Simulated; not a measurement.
def2 core potentials replace the inner electrons of Sn.

Species: C7H18F3N3Sn, SMILES `C[N](C)[Sn]([N](C)C)([N](C)C)[C](F)(F)F` (charge 0, multiplicity 1).

### Question
Give a relaxed geometry from the program with PBE0-D3(BJ)/def2-SVP.

### Answer
This is not unique; one that fits is the end point of this relaxation, one of several conformers (outside a Z-matrix the atoms follow the SMILES, hydrogens last).
Z-matrix (Å, degrees):
```
Sn
N 1 2.0175
C 2 1.4394 1 120.35
H 3 1.1008 2 110.43 1 -21.96
H 3 1.1077 4 107.59 2 121.15
H 3 1.1103 4 107.75 5 114.99
C 2 1.4395 3 114.93 4 -178.51
H 7 1.1008 2 110.43 3 178.56
H 7 1.1077 8 107.59 2 -121.15
H 7 1.1103 8 107.75 9 -114.99
N 1 2.0321 2 102.89 3 38.63
C 11 1.4395 1 121.48 2 -153.37
H 12 1.1003 11 111.30 1 30.22
H 12 1.1073 13 106.90 11 -120.62
H 12 1.1110 13 107.50 14 -114.39
C 11 1.4404 12 114.19 13 -178.41
H 16 1.1018 11 110.67 12 178.07
H 16 1.1075 17 107.10 11 120.64
H 16 1.1112 17 107.74 18 114.66
N 1 2.0322 2 102.87 3 165.67
C 20 1.4395 1 121.43 2 153.94
H 21 1.1003 20 111.30 1 -30.31
H 21 1.1073 22 106.90 20 120.62
H 21 1.1110 22 107.50 23 114.39
C 20 1.4405 21 114.18 22 178.44
H 25 1.1017 20 110.65 21 -178.22
H 25 1.1075 26 107.11 20 -120.64
H 25 1.1112 26 107.75 27 -114.68
C 1 2.2128 2 117.94 3 -77.85
F 29 1.3391 1 111.52 2 -60.14
F 29 1.3392 30 107.34 22 173.83
F 29 1.3451 30 106.92 31 -114.43
```
